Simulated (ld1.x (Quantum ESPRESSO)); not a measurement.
# PBE ultrasoft dataset for Zn, scalar-relativistic all-electron reference.

ld1.x (Quantum ESPRESSO) 7.5 was run on this input:

```
&input
   title='Zn', zed=30., rel=1, dft='PBE', iswitch=3,
   config='[Ar] 3d10 4s2 4p0',
   nld=3, rlderiv=1.50, eminld=-11.0, emaxld=5.0, deld=0.04
 /
 &inputp
   pseudotype=3, tm=.true., lloc=-1, rcloc=1.05,
   nlcc=.true., rcore=0.90,
   file_pseudopw='Zn.UPF', file_wfcaegen='ae.wfc', file_wfcncgen='nc.wfc', file_beta='beta', file_chi='chi', file_wfcusgen='us.wfc'
 /
6
3S  1  0   2.00   0.00  1.05  1.35  0.0
4S  2  0   2.00   0.00  1.05  1.35  0.0
3P  2  1   6.00   0.00  1.05  1.20  0.0
4P  3  1   0.00   0.00  1.05  1.20  0.0
3D  3  2  10.00   0.00  0.75  1.05  0.0
3D  3  2   0.00   0.90  0.75  1.05  0.0
 &test
   configts(1)='3s2 3p6 3d10 4s2 4p0'
 /
```

Command:

```bash
ld1.x < Zn.in > Zn.out
```

Output (shortened: banner, matrices, multipoles, cross overlaps and the repeated all-electron block are left out):

```
Program LD1 v.7.5
     --------------------------- All-electron run ----------------------------

     Zn
     scalar relativistic calculation

     atomic number is 30.00
     dft =PBE   lsd =0 sic =0 latt =0  beta=0.20 tr2=1.0E-14
     Exchange-correlation= PBE
                           (   1   4   3   4   0   0   0)
     mesh =1201 r(mesh) =  99.36527 a.u. xmin = -7.00 dx = 0.01250
     1 Ry =  13.60569312 eV, c = 137.03599908

     n l     nl                  e(Ry)          e(Ha)          e(eV)
     1 0     1S 1( 2.00)      -700.1289      -350.0645     -9525.7391
     2 0     2S 1( 2.00)       -85.1358       -42.5679     -1158.3320
     2 1     2P 1( 6.00)       -73.7947       -36.8974     -1004.0284
     3 0     3S 1( 2.00)        -9.4984        -4.7492      -129.2320
     3 1     3P 1( 6.00)        -6.1299        -3.0650       -83.4022
     3 2     3D 1(10.00)        -0.7453        -0.3726       -10.1401
     4 0     4S 1( 2.00)        -0.4394        -0.2197        -5.9784
     4 1     4P 1( 0.00)        -0.0820        -0.0410        -1.1157

     final scf error:  2.0E-15 reached in  27 iterations

     Etot =   -3592.040867 Ry,   -1796.020433 Ha,  -48872.205716 eV

     Ekin =    3649.231452 Ry,    1824.615726 Ha,   49650.323265 eV
     Encl =   -8655.752198 Ry,   -4327.876099 Ha, -117767.508157 eV
     Eh   =    1557.506062 Ry,     778.753031 Ha,   21190.949512 eV
     Exc  =    -143.026182 Ry,     -71.513091 Ha,   -1945.970336 eV

     normalization and overlap integrals

     s(1S/1S) =  1.000000  <r> =   0.0503  <r2> =    0.0034  r(max) =   0.0329
     s(2S/2S) =  1.000000  <r> =   0.2262  <r2> =    0.0604  r(max) =   0.1894
     s(2P/2P) =  1.000000  <r> =   0.1983  <r2> =    0.0482  r(max) =   0.1513
     s(3S/3S) =  1.000000  <r> =   0.6810  <r2> =    0.5360  r(max) =   0.5908
     s(3P/3P) =  1.000000  <r> =   0.7133  <r2> =    0.6015  r(max) =   0.5908
     s(3D/3D) =  1.000000  <r> =   0.9115  <r2> =    1.1324  r(max) =   0.5691
     s(4S/4S) =  1.000000  <r> =   2.6547  <r2> =    8.2934  r(max) =   2.0882
     s(4P/4P) =  1.000000  <r> =   4.3426  <r2> =   23.2889  r(max) =   3.0765

     ------------------------ End of All-electron run ------------------------

     --------------------- Generating US pseudopotential ---------------------

      Generating local potential from pseudized AE potential:
      Matching radius rcloc =   1.0500

      Local pseudo, rcloc= 1.050 Estimated cut-off energy=    22.64 Ry

      Computing core charge for nlcc:

       r > 0.90 : true rho core
       r < 0.90 : rho core = a sin(br)/r    a=   0.01  b=   3.26

      Integrated core pseudo-charge :   0.00

      Wfc   3S  rcut= 1.050  Using Troullier-Martins method
      Wfc-us  3S rcutus= 1.348  Estimated cut-off energy=    30.99 Ry

      Wfc   4S  rcut= 1.050  Using Troullier-Martins method
      Wfc-us  4S rcutus= 1.348  Estimated cut-off energy=    63.96 Ry

      Wfc   3P  rcut= 1.050  Using Troullier-Martins method
      Wfc-us  3P rcutus= 1.190  Estimated cut-off energy=    59.58 Ry

      Wfc   4P  rcut= 1.050  Using Troullier-Martins method
      Wfc-us  4P rcutus= 1.190  Estimated cut-off energy=   111.30 Ry

      Wfc   3D  rcut= 0.759  Using Troullier-Martins method
      Wfc-us  3D rcutus= 1.050  Estimated cut-off energy=   104.39 Ry

      Wfc   3D  rcut= 0.759  Using Troullier-Martins method
      Wfc-us  3D rcutus= 1.050  Estimated cut-off energy=   117.30 Ry

     ------------------- End of pseudopotential generation -------------------

     Computing logarithmic derivative in   1.49941
     Computing logarithmic derivative in   1.49941
     Computing the partial wave expansion
     R is outside the sphere for l=    0 j= 0.00
     R is outside the sphere for l=    0 j= 0.00
     R is outside the sphere for l=    1 j= 0.00
     R is outside the sphere for l=    1 j= 0.00
     R is outside the sphere for l=    2 j= 0.00
     R is outside the sphere for l=    2 j= 0.00

     ---------------------- Testing the pseudopotential ----------------------

     Zn
     scalar relativistic calculation

     atomic number is 30.00   valence charge is 20.00
     dft =PBE   lsd =0 sic =0 latt =0  beta=0.20 tr2=1.0E-14
     mesh =1201 r(mesh) =  99.36527 xmin = -7.00 dx = 0.01250

     n l     nl             e AE (Ry)        e PS (Ry)    De AE-PS (Ry)
     1 0     3S   1( 2.00)       -9.49837       -9.67740        0.17903  !
     2 1     3P   1( 6.00)       -6.12995       -6.31236        0.18241  !
     3 2     3D   1(10.00)       -0.74529       -0.92291        0.17762  !
     2 0     4S   1( 2.00)       -0.43941       -0.36792       -0.07148  !
     3 1     4P   1( 0.00)       -0.08200       -0.09229        0.01029  !

     eps = 7.6E-15  iter = 27

     Etot =   -3592.040867 Ry,   -1796.020433 Ha,  -48872.205716 eV
     Etotps =  -453.611210 Ry,    -226.805605 Ha,   -6171.694918 eV

     Ekin =     135.107628 Ry,      67.553814 Ha,    1838.232923 eV
     Encl =    -997.929100 Ry,    -498.964550 Ha,  -13577.517096 eV
     Ehrt =     399.054188 Ry,     199.527094 Ha,    5429.408817 eV
     Ecxc =     -41.518439 Ry,     -20.759219 Ha,    -564.887135 eV
     (Ecc =      -0.000613 Ry,      -0.000307 Ha,      -0.008345 eV)
     Epseu=      51.674513 Ry,      25.837257 Ha,     703.067573 eV

     ---------------------- End of pseudopotential test ----------------------
```

A Bessel basis up to 400 Ry misses an occupied level by 1.05 Ry, so cutoffs and ghosts were not judged. Its overlap operator is not positive definite in a basis up to 400 Ry (lowest eigenvalue s -0.06), so the file is unfit for use: the generalised eigenproblem breaks down once the basis is large enough, and its test numbers describe a broken file. The potential misses its own reference levels by up to 2.5 eV, so it is not fit for use.

Generation and configuration tests took about 1.6 s on one core of a shared server CPU.

Transferability test of the new file with ld1.x, input:

```
&input
   title='Zn', zed=30., rel=1, dft='PBE', iswitch=2,
   config='[Ar] 3d10 4s2 4p0'
 /
 &test
   file_pseudo='Zn.UPF', nconf=8,
   configts(1)='3s2 3p6 3d10 4s2 4p0',
   configts(2)='3s2 3p6 3d10 4s1 4p0',
   configts(3)='3s2 3p6 3d10 4s0 4p0',
   configts(4)='3s2 3p6 3d9 4s0 4p0',
   configts(5)='3s2 3p6 3d9 4s2 4p1',
   configts(6)='3s2 3p6 3d10 4s0 4p1',
   configts(7)='3s2 3p6 3d9 4s2 4p0',
   configts(8)='3s1 3p6 3d10 4s2 4p0'
 /
```

```bash
ld1.x < Zn.test.in > Zn.test.out
```

Pseudopotential blocks of its output, shortened (energy terms left out; the distinct warnings before each block abridged to one line each):

```
     ---------------------- Testing the pseudopotential ----------------------

     n l     nl             e AE (Ry)        e PS (Ry)    De AE-PS (Ry)
     1 0     3S   1( 2.00)       -9.49837       -9.67740        0.17903  !
     2 1     3P   1( 6.00)       -6.12995       -6.31236        0.18241  !
     3 2     3D   1(10.00)       -0.74529       -0.92291        0.17762  !
     2 0     4S   1( 2.00)       -0.43941       -0.36792       -0.07148  !
     3 1     4P   1( 0.00)       -0.08200       -0.09229        0.01029  !

     eps = 7.6E-15  iter = 27

     Etot =   -3592.040867 Ry,   -1796.020433 Ha,  -48872.205716 eV
     Etotps =  -453.611210 Ry,    -226.805605 Ha,   -6171.694918 eV

     ---------------------- End of pseudopotential test ----------------------

          ---------------------- Testing the pseudopotential ----------------------

     n l     nl             e AE (Ry)        e PS (Ry)    De AE-PS (Ry)
     1 0     3S   1( 2.00)      -10.20896      -10.30285        0.09389  !
     2 1     3P   1( 6.00)       -6.84159       -6.93922        0.09763  !
     3 2     3D   1(10.00)       -1.45234       -1.54838        0.09604  !
     2 0     4S   1( 1.00)       -1.02881       -0.87102       -0.15778  !
     3 1     4P   1( 0.00)       -0.57164       -0.52173       -0.04991  !

     eps = 7.1E-15  iter = 24

     Etot =   -3591.314101 Ry,   -1795.657050 Ha,  -48862.317563 eV
     Etotps =  -452.997545 Ry,    -226.498772 Ha,   -6163.345579 eV
     dEtot_ae =       0.726766 Ry
     dEtot_ps =       0.613665 Ry,   Delta E=       0.113101 Ry

     ---------------------- End of pseudopotential test ----------------------

          ---------------------- Testing the pseudopotential ----------------------

     n l     nl             e AE (Ry)        e PS (Ry)    De AE-PS (Ry)
     1 0     3S   1( 2.00)      -11.03312      -11.02425       -0.00887  !
     2 1     3P   1( 6.00)       -7.66650       -7.66258       -0.00392
     3 2     3D   1(10.00)       -2.26787       -2.26779       -0.00008
     2 0     4S   1( 0.00)       -1.69262       -1.42968       -0.26293  !
     3 1     4P   1( 0.00)       -1.15083       -1.01179       -0.13904  !

     eps = 1.2E-15  iter = 16

     Etot =   -3589.958585 Ry,   -1794.979293 Ha,  -48843.874834 eV
     Etotps =  -451.849790 Ry,    -225.924895 Ha,   -6147.729581 eV
     dEtot_ae =       2.082281 Ry
     dEtot_ps =       1.761420 Ry,   Delta E=       0.320862 Ry

     ---------------------- End of pseudopotential test ----------------------

          ---------------------- Testing the pseudopotential ----------------------

     n l     nl             e AE (Ry)        e PS (Ry)    De AE-PS (Ry)
     1 0     3S   1( 2.00)      -12.57409      -12.58326        0.00918  !
     2 1     3P   1( 6.00)       -9.19206       -9.20199        0.00993  !
     3 2     3D   1( 9.00)       -3.72772       -3.73908        0.01136  !
     2 0     4S   1( 0.00)       -2.61361       -2.23429       -0.37932  !
     3 1     4P   1( 0.00)       -1.95828       -1.72689       -0.23139  !

     eps = 4.4E-15  iter = 18

     Etot =   -3586.979404 Ry,   -1793.489702 Ha,  -48803.341013 eV
     Etotps =  -448.865764 Ry,    -224.432882 Ha,   -6107.129838 eV
     dEtot_ae =       5.061462 Ry
     dEtot_ps =       4.745446 Ry,   Delta E=       0.316016 Ry

     ---------------------- End of pseudopotential test ----------------------

          ---------------------- Testing the pseudopotential ----------------------

     n l     nl             e AE (Ry)        e PS (Ry)    De AE-PS (Ry)
     1 0     3S   1( 2.00)      -10.15994      -10.44905        0.28911  !
     2 1     3P   1( 6.00)       -6.77861       -7.06554        0.28693  !
     3 2     3D   1( 9.00)       -1.33743       -1.61331        0.27588  !
     2 0     4S   1( 2.00)       -0.63629       -0.53663       -0.09966  !
     3 1     4P   1( 1.00)       -0.19071       -0.19586        0.00515  !

     eps = 6.7E-15  iter = 36

     Etot =   -3591.140966 Ry,   -1795.570483 Ha,  -48859.961944 eV
     Etotps =  -452.496619 Ry,    -226.248309 Ha,   -6156.530134 eV
     dEtot_ae =       0.899901 Ry
     dEtot_ps =       1.114591 Ry,   Delta E=      -0.214691 Ry

     ---------------------- End of pseudopotential test ----------------------

          ---------------------- Testing the pseudopotential ----------------------

     n l     nl             e AE (Ry)        e PS (Ry)    De AE-PS (Ry)
     1 0     3S   1( 2.00)      -10.34465      -10.40393        0.05928  !
     2 1     3P   1( 6.00)       -6.97744       -7.04087        0.06343  !
     3 2     3D   1(10.00)       -1.58374       -1.64843        0.06470  !
     2 0     4S   1( 0.00)       -1.11084       -0.93330       -0.17755  !
     3 1     4P   1( 1.00)       -0.63824       -0.57766       -0.06057  !

     eps = 3.3E-15  iter = 25

     Etot =   -3590.849298 Ry,   -1795.424649 Ha,  -48855.993599 eV
     Etotps =  -452.645042 Ry,    -226.322521 Ha,   -6158.549533 eV
     dEtot_ae =       1.191569 Ry
     dEtot_ps =       0.966168 Ry,   Delta E=       0.225401 Ry

     ---------------------- End of pseudopotential test ----------------------

          ---------------------- Testing the pseudopotential ----------------------

     n l     nl             e AE (Ry)        e PS (Ry)    De AE-PS (Ry)
     1 0     3S   1( 2.00)      -10.75763      -10.99701        0.23938  !
     2 1     3P   1( 6.00)       -7.37658       -7.61381        0.23723  !
     3 2     3D   1( 9.00)       -1.93404       -2.16139        0.22735  !
     2 0     4S   1( 2.00)       -1.16804       -1.01302       -0.15502  !
     3 1     4P   1( 0.00)       -0.65977       -0.62316       -0.03661  !

     eps = 6.6E-15  iter = 27

     Etot =   -3590.725187 Ry,   -1795.362593 Ha,  -48854.304978 eV
     Etotps =  -452.094071 Ry,    -226.047036 Ha,   -6151.053197 eV
     dEtot_ae =       1.315680 Ry
     dEtot_ps =       1.517139 Ry,   Delta E=      -0.201459 Ry

     ---------------------- End of pseudopotential test ----------------------

          Warning: n=1, l=0 expected 0 nodes, found 1
     ---------------------- Testing the pseudopotential ----------------------

     n l     nl             e AE (Ry)        e PS (Ry)    De AE-PS (Ry)
     1 0     3S   1( 1.00)      -10.84800      -11.09063        0.24263  !
     2 1     3P   1( 6.00)       -7.46566       -7.70322        0.23756  !
     3 2     3D   1(10.00)       -2.00586       -2.24293        0.23707  !
     2 0     4S   1( 2.00)       -1.17466       -1.01498       -0.15969  !
     3 1     4P   1( 0.00)       -0.66209       -0.62375       -0.03834  !

     eps = 6.5E-15  iter = 35

     Etot =   -3581.894532 Ry,   -1790.947266 Ha,  -48734.157799 eV
     Etotps =  -443.252616 Ry,    -221.626308 Ha,   -6030.759073 eV
     dEtot_ae =      10.146335 Ry
     dEtot_ps =      10.358594 Ry,   Delta E=      -0.212259 Ry

     ---------------------- End of pseudopotential test ----------------------
```
